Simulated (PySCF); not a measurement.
methylselanylethene (C3H6Se), SMILES [Se](C=C)C.

Geometry: B3LYP-D3(BJ)/def2-SVP. The values are those of a single conformer.

Two levels are set side by side: PBE/def2-TZVP (PySCF) and HF/def2-TZVP (PySCF). Same geometry, gas phase. Differences are taken from unrounded values.

```
quantity                        HF
---------------------------  -----
orbital gap (eV)             11.58
highest occupied level (eV)  -8.33
lowest empty level (eV)       3.25
dipole moment (D)             1.54
mean polarisability (bohr³)   63.7
```

Question: What does PBE give, and how far is it from HF? (The exact figures need the calculation; the answer reports its results.)

Answer: 
```tsv
quantity	PBE	PBE minus HF
orbital gap (eV)	3.89	-7.69
highest occupied level (eV)	-4.98	3.35
lowest empty level (eV)	-1.09	-4.34
dipole moment (D)	1.38	-0.16
mean polarisability (bohr³)	67.0	3.3
```

PBE's occupied levels lie high since its potential decays too fast outside the molecule; exact exchange lowers them and widens the gap. Loosely held outer electrons make PBE densities more polarisable. Differences between two approximate levels are no errors against the true value.

Rough cost on one machine, each run with all the roots and properties that it gave: HF against PBE about 1/4.
